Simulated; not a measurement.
All-electron atom: Fr56+ in [Ar] 3d10 4s2 4p1. Method: non-relativistic Kohn-Sham, LDA (Slater exchange, Perdew-Wang correlation), spin-unpolarised, spherical densities, point nucleus; relativity is left out, which matters for an element this heavy; computed with a radial shooting solver on a logarithmic mesh with Libxc functionals.

Normalised radial functions P(r) = r R(r), r in bohr:

r              3p
0.001406   0.0127
0.002048   0.0262
0.003006   0.0542
0.004378   0.1083
0.006428   0.2131
0.009437   0.4018
0.01374    0.7016
0.02018    1.1225
0.02939    1.5215
0.04315    1.5549
0.06284    0.7305
0.09226   -1.0333
0.1344    -2.5433
0.1973    -2.3759
0.2873    -1.0178
0.4218    -0.1579
0.6144    -0.0065
0.902     0.0000
1.314     0.0000

3p: eigenvalue -6482.1 eV, 1 radial node at r = 0.0749 bohr, <r> = 0.169 bohr, 90 % of the charge inside 0.250 bohr.

The run behind this took 0.11 s of wall time on one thread (processor not recorded).
